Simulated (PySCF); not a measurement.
**NMR data sheet: C₅H₇ClO₂**

| Quantity | Value |
| --- | --- |
| Formula | C5H7ClO2 |
| SMILES | C=C(Cl)OC(=O)CC |
| Point group of the computed structure | C1 |
| Degrees of unsaturation | 2 |
| Carbon signals | 5 |
| Proton signals | 4 |

Numbering as in the mapped SMILES `[CH2:1]=[C:2]([Cl:3])[O:4][C:5](=[O:6])[CH2:7][CH3:8]`; H(Xn) means a hydrogen on atom n. Ha(C1) is cis to Cl3; Hb(C1) is trans to Cl3.

Theoretical values (PySCF): shieldings: GIAO PBE0/pcSseg-1, structure optimised with GFN2-xTB. No relativistic terms, no solvent model, a single conformation, equivalent nuclei averaged.

Shifts are taken against calculated references (same method and geometry level): ¹H and ¹³C against TMS; H2O for ¹⁷O.

| carbon | δC, type | δH (multiplicity) | HMBC from (2–3 bonds) | span of the C tensor (ppm) |
| --- | --- | --- | --- | --- |
| C1 | 105.5, CH2 | Hb(C1) 6.54 (br s); Ha(C1) 5.26 (br s) | – | 166 |
| C2 | 154.5, C | – | Hb(C1), Ha(C1) | 156 |
| C5 | 177.4, C | – | H(C7), H(C8) | 172 |
| C7 | 32.5, CH2 | 2.45 (q) | H(C8) | 43 |
| C8 | 10.6, CH3 | 1.21 (t) | H(C7) | 18 |

Other nuclei:
| atoms | nucleus | environment | δ (ppm) | σ (ppm) |
| --- | --- | --- | --- | --- |
| O6 | ¹⁷O | ester carbonyl oxygen | 448.6 | -112.5 |
| O4 | ¹⁷O | ester alkoxy oxygen | 264.7 | 71.4 |

1. Carbon types of the structure: 2 × C, 2 × CH2, 1 × CH3, which accounts for all hydrogens.
2. δC 177.4: ester carbonyl carbon; lone-pair donation from the attached heteroatom keeps it upfield of a ketone carbonyl.
3. δC 154.5: alkene carbon bearing oxygen; an sp2 carbon further deshielded by the attached heteroatom.
4. δC 105.5: β carbon of an enol-ether or enamine type C=C; the O or N lone pair pushes π density onto this β carbon and shields it.
5. δC 32.5: sp3 CH2 α to a carbonyl; α to the electron-withdrawing carbonyl group.
6. δH 2.45: hydrogen on an sp3 CH2 α to a carbonyl; α to C=O.

Carbons that carry Cl, above all several Cl atoms, come out too deshielded, partly because spin–orbit coupling is missing. Shifts are as computed. Against solution values, carbons near 30 ppm lie about +3 ppm off and those near 130 ppm about +5 ppm; carbons on Cl a further +6 ppm. Of 1211 compounds with measured shifts, 218 miss one by over three times the rms of a fit or turn the order of signals round; such compounds aren't used in these exercises. Unscaled 17O shifts of doubly bonded oxygen tend to come out too high, by tens of ppm or more. Experimental scales use liquid or dissolved standards, which lie at an offset from isolated H2O (liquid H2O: subtract about 36 ppm). No couplings were computed; multiplicities are counted from neighbouring protons, with m where these are inequivalent, close in shift, in a saturated or five-membered ring or joined by F or P, and br s for small geminal =CH2 splittings.

The PBE0/pcSseg-1 NMR shielding run behind this (15 atoms in its input) needed 22 s (wall time) on one thread (processor not recorded).
